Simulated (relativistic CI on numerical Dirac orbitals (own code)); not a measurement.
# Calculated levels, Np⁸⁴⁺

Calculated at this level of theory: Dirac-Coulomb-Breit CI, separate exchange-only KLI orbitals for each configuration, model QED, unscaled Slater integrals (own radial code, finite nucleus).

CI space (outside the closed core 1s2): 2s2 2p5, 2s 2p6, 2s2 2p4 3s, 2s2 2p4 3p, 2p6 3s, 2s2 2p4 3d, 2p6 3p, 2p6 3d, 2s 2p5 3s, 2s 2p5 3p, 2s 2p5 3d, 2s2 2p4 4s, 2s2 2p4 4p, 2s2 2p4 4d, 2s2 2p4 4f, 2s2 2p3 3s2. Levels of other configurations are missing.

The lowest level is 2s2 2p5 2P°_3/2, with 100 % of that term; Hund's rules for 2s2 2p5 give 2P° with J = 3/2, in agreement.

| No. | Configuration | Term | J | E (eV) | % | Next component (%) | Landé g | jj configuration (%) |
| --- | --- | --- | --- | --- | --- | --- | --- | --- |
| 1 | 2s2 2p5 | 2P° | 3/2 | 0.0 | 100 |  | 1.276 | 2p3/2^3 (100) |
| 2 | 2s2 2p5 | 2P° | 1/2 | 4131.7 | 100 |  | 0.581 | 2p1/2 2p3/2^4 (100) |
| 3 | 2s 2p6 | 2S | 1/2 | 4831.6 | 100 |  | 1.918 | 2s (100) |
| 4 | 2s2 2p4 3s | 4P | 5/2 | 13317.5 | 67 | 33 2D | 1.417 | 2p3/2^2 3s (100) |
| 5 | 2s2 2p4 3s | 2P | 3/2 | 13332.9 | 56 | 33 2D | 1.141 | 2p3/2^2 3s (100) |
| 6 | 2s2 2p4 3s | 2S | 1/2 | 13410.6 | 66 | 23 4P | 1.970 | 2p3/2^2 3s (100) |
| 7 | 2s2 2p4 3p | 4P° | 3/2 | 13518.9 | 30 | 26 2P° | 1.410 | 2p3/2^2 3p1/2 (100) |
| 8 | 2s2 2p4 3p | 2D° | 5/2 | 13519.0 | 37 | 26 4D° | 1.150 | 2p3/2^2 3p1/2 (100) |
| 9 | 2s2 2p4 3p | 2P° | 1/2 | 13605.7 | 74 | 19 4D° | 0.632 | 2p3/2^2 3p1/2 (100) |
| 10 | 2s2 2p4 3p | 4D° | 7/2 | 14694.9 | 67 | 33 2F° | 1.292 | 2p3/2^2 3p3/2 (100) |
| 11 | 2s2 2p4 3p | 2D° | 5/2 | 14695.7 | 51 | 39 4P° | 1.290 | 2p3/2^2 3p3/2 (100) |
| 12 | 2s2 2p4 3p | 2P° | 1/2 | 14697.1 | 51 | 37 2S° | 1.244 | 2p3/2^2 3p3/2 (100) |
| 13 | 2s2 2p4 3p | 2P° | 3/2 | 14765.0 | 49 | 28 2D° | 1.288 | 2p3/2^2 3p3/2 (100) |
| 14 | 2s2 2p4 3p | 2P° | 3/2 | 14802.1 | 71 | 12 4D° | 1.305 | 2p3/2^2 3p3/2 (100) |
| 15 | 2s2 2p4 3d | 2F | 7/2 | 14890.7 | 38 | 29 2G | 1.065 | 2p3/2^2 3d3/2 (100) |
| 16 | 2s2 2p4 3d | 4D | 3/2 | 14891.6 | 31 | 31 2D | 1.161 | 2p3/2^2 3d3/2 (100) |
| 17 | 2s2 2p4 3d | 4D | 5/2 | 14892.8 | 31 | 29 2F | 1.109 | 2p3/2^2 3d3/2 (100) |
| 18 | 2s2 2p4 3d | 4P | 1/2 | 14898.4 | 53 | 24 2P | 1.720 | 2p3/2^2 3d3/2 (100) |
| 19 | 2s2 2p4 3d | 2D | 3/2 | 14981.1 | 70 | 17 4F | 0.791 | 2p3/2^2 3d3/2 (100) |
| 20 | 2s2 2p4 3d | 4F | 9/2 | 15144.9 | 67 | 33 2G | 1.222 | 2p3/2^2 3d5/2 (100) |
| 21 | 2s2 2p4 3d | 2F | 7/2 | 15145.1 | 50 | 40 4D | 1.218 | 2p3/2^2 3d5/2 (100) |
| 22 | 2s2 2p4 3d | 2P | 1/2 | 15164.8 | 64 | 21 2S | 1.105 | 2p3/2^2 3d5/2 (100) |
| 23 | 2s2 2p4 3d | 2D | 5/2 | 15196.2 | 53 | 20 4P | 1.196 | 2p3/2^2 3d5/2 (100) |
| 24 | 2s2 2p4 3d | 2P | 3/2 | 15197.1 | 47 | 32 2D | 1.190 | 2p3/2^2 3d5/2 (100) |
| 25 | 2s2 2p4 3d | 2D | 5/2 | 15251.1 | 70 | 10 4D | 1.177 | 2p3/2^2 3d5/2 (100) |
| 26 | 2s2 2p4 3s | 4P | 3/2 | 17473.7 | 88 | 10 2P | 1.632 | 2p1/2 2p3/2^3 3s (100) |
| 27 | 2s2 2p4 3s | 2P | 1/2 | 17487.0 | 67 | 33 4P | 1.278 | 2p1/2 2p3/2^3 3s (100) |
| 28 | 2s2 2p4 3s | 2D | 5/2 | 17491.9 | 67 | 33 4P | 1.272 | 2p1/2 2p3/2^3 3s (100) |
| 29 | 2s2 2p4 3s | 2D | 3/2 | 17502.0 | 65 | 34 2P | 0.916 | 2p1/2 2p3/2^3 3s (100) |
| 30 | 2s2 2p4 3p | 4P° | 1/2 | 17665.0 | 51 | 27 4D° | 1.732 | 2p1/2 2p3/2^3 3p1/2 (100) |
| 31 | 2s2 2p4 3p | 4D° | 3/2 | 17670.5 | 53 | 22 2D° | 1.104 | 2p1/2 2p3/2^3 3p1/2 (100) |
| 32 | 2s2 2p4 3p | 2F° | 5/2 | 17682.0 | 52 | 30 2D° | 1.006 | 2p1/2 2p3/2^3 3p1/2 (100) |
| 33 | 2s2 2p4 3p | 2P° | 3/2 | 17752.0 | 46 | 24 2D° | 1.270 | 2p1/2 2p3/2^3 3p1/2 (100) |
| 34 | 2s 2p5 3s | 4P° | 5/2 | 18074.4 | 100 |  | 1.542 | 2s 2p3/2^3 3s (100) |
| 35 | 2s 2p5 3s | 2P° | 3/2 | 18115.0 | 72 | 27 4P° | 1.372 | 2s 2p3/2^3 3s (100) |
| 36 | 2s 2p5 3s | 2P° | 1/2 | 18206.7 | 88 | 12 4P° | 0.846 | 2s 2p3/2^3 3s (100) |
| 37 | 2s 2p5 3s | 2P° | 3/2 | 18221.2 | 81 | 19 4P° | 1.363 | 2s 2p3/2^3 3s (100) |
| 38 | 2s 2p5 3p | 2D | 5/2 | 18281.0 | 44 | 39 4D | 1.275 | 2s 2p3/2^3 3p1/2 (100) |
| 39 | 2s 2p5 3p | 4P | 3/2 | 18282.2 | 44 | 29 4S | 1.604 | 2s 2p3/2^3 3p1/2 (100) |
| 40 | 2s 2p5 3p | 2P | 1/2 | 18400.8 | 43 | 30 2S | 1.299 | 2s 2p3/2^3 3p1/2 (100) |
| 41 | 2s 2p5 3p | 2D | 3/2 | 18401.8 | 59 | 20 4D | 0.958 | 2s 2p3/2^3 3p1/2 (100) |
| 42 | 2s2 2p4 3p | 4D° | 5/2 | 18850.7 | 54 | 32 4P° | 1.386 | 2p1/2 2p3/2^3 3p3/2 (100) |
| 43 | 2s2 2p4 3p | 2P° | 1/2 | 18856.3 | 38 | 28 4P° | 1.517 | 2p1/2 2p3/2^3 3p3/2 (100) |
| 44 | 2s2 2p4 3p | 2D° | 3/2 | 18858.4 | 54 | 23 4P° | 1.150 | 2p1/2 2p3/2^3 3p3/2 (100) |
| 45 | 2s2 2p4 3p | 2F° | 7/2 | 18865.4 | 67 | 33 4D° | 1.189 | 2p1/2 2p3/2^3 3p3/2 (100) |
| 46 | 2s2 2p4 3p | 2P° | 3/2 | 18877.1 | 38 | 28 2D° | 1.334 | 2p1/2 2p3/2^3 3p3/2 (100) |
| 47 | 2s2 2p4 3p | 2D° | 5/2 | 18883.6 | 69 | 14 2F° | 1.156 | 2p1/2 2p3/2^3 3p3/2 (100) |
| 48 | 2s2 2p4 3p | 2P° | 1/2 | 18961.4 | 87 | 8 4D° | 0.581 | 2p1/2 2p3/2^3 3p3/2 (100) |
| 49 | 2s2 2p4 3d | 4D | 1/2 | 19039.2 | 81 | 16 2P | 0.156 | 2p1/2 2p3/2^3 3d3/2 (100) |
| 50 | 2s2 2p4 3d | 4F | 3/2 | 19053.0 | 38 | 29 4D | 0.870 | 2p1/2 2p3/2^3 3d3/2 (100) |
| 51 | 2s2 2p4 3d | 4F | 5/2 | 19057.2 | 57 | 23 2F | 0.993 | 2p1/2 2p3/2^3 3d3/2 (100) |
| 52 | 2s2 2p4 3d | 2G | 7/2 | 19059.9 | 60 | 24 2F | 0.961 | 2p1/2 2p3/2^3 3d3/2 (100) |
| 53 | 2s2 2p4 3d | 2P | 1/2 | 19085.1 | 36 | 35 4P | 1.665 | 2p1/2 2p3/2^3 3d3/2 (99) |
| 54 | 2s2 2p4 3d | 2F | 5/2 | 19087.1 | 48 | 31 2D | 1.036 | 2p1/2 2p3/2^3 3d3/2 (100) |
| 55 | 2s2 2p4 3d | 2D | 3/2 | 19094.2 | 36 | 32 2P | 1.159 | 2p1/2 2p3/2^3 3d3/2 (99) |
| 56 | 2s2 2p4 4s | 4P | 5/2 | 19263.1 | 67 | 32 2D | 1.419 | 2p3/2^2 4s (99) |
| 57 | 2s2 2p4 4s | 2P | 3/2 | 19269.5 | 56 | 33 2D | 1.139 | 2p3/2^2 4s (100) |
| 58 | 2s2 2p4 3d | 4D | 7/2 | 19300.6 | 45 | 40 4F | 1.281 | 2p1/2 2p3/2^3 3d5/2 (99) |
| 59 | 2s2 2p4 3d | 2P | 3/2 | 19318.9 | 47 | 21 4P | 1.288 | 2p1/2 2p3/2^3 3d5/2 (99) |
| 60 | 2s2 2p4 3d | 2G | 9/2 | 19319.2 | 67 | 33 4F | 1.143 | 2p1/2 2p3/2^3 3d5/2 (100) |
| 61 | 2s2 2p4 3d | 2F | 5/2 | 19319.5 | 46 | 26 4P | 1.131 | 2p1/2 2p3/2^3 3d5/2 (100) |
| 62 | 2s2 2p4 3d | 2D | 5/2 | 19334.0 | 59 | 24 4P | 1.225 | 2p1/2 2p3/2^3 3d5/2 (99) |
| 63 | 2s2 2p4 3d | 2F | 7/2 | 19341.3 | 73 | 13 4F | 1.120 | 2p1/2 2p3/2^3 3d5/2 (100) |
| 64 | 2s2 2p4 4p | 2D° | 5/2 | 19345.9 | 37 | 26 4D° | 1.153 | 2p3/2^2 4p1/2 (100) |
| 65 | 2s2 2p4 4p | 4P° | 3/2 | 19346.5 | 30 | 26 2P° | 1.406 | 2p3/2^2 4p1/2 (100) |
| 66 | 2s2 2p4 4s | 2S | 1/2 | 19354.3 | 65 | 22 4P | 1.972 | 2p3/2^2 4s (99) |
| 67 | 2s2 2p4 3d | 2D | 3/2 | 19371.5 | 62 | 23 2P | 0.911 | 2p1/2 2p3/2^3 3d5/2 (99) |
| 68 | 2s2 2p4 3d | 2P | 1/2 | 19377.6 | 59 | 36 2S | 1.220 | 2p1/2 2p3/2^3 3d5/2 (98) |
| 69 | 2s2 2p4 4p | 2P° | 1/2 | 19434.8 | 74 | 19 4D° | 0.647 | 2p3/2^2 4p1/2 (100) |
| 70 | 2s 2p5 3p | 4D | 7/2 | 19454.9 | 99 | 1 2s2 2p4 3d 4D | 1.381 | 2s 2p3/2^3 3p3/2 (99) |

Energies count from the lowest computed level; ° marks odd parity. Filled j subshells are mostly left out of the jj labels.

The mean weight of the leading LS term, summed over parents, in these 70 levels is 59 %, and that of the leading jj configuration (from the same eigenvectors) 100 %, so the LS labels are nominal.

At this charge energies of transitions that change n are usually good to better than 1 %, and those within a shell (Δn = 0) to a few per cent.

LS names give the leading component of a level, which can be under half, so a name can repeat, a term be missing and a line seem to break the LS rules.

Cost: the calculation behind this took 0.9 s of wall time on one thread (processor not recorded).
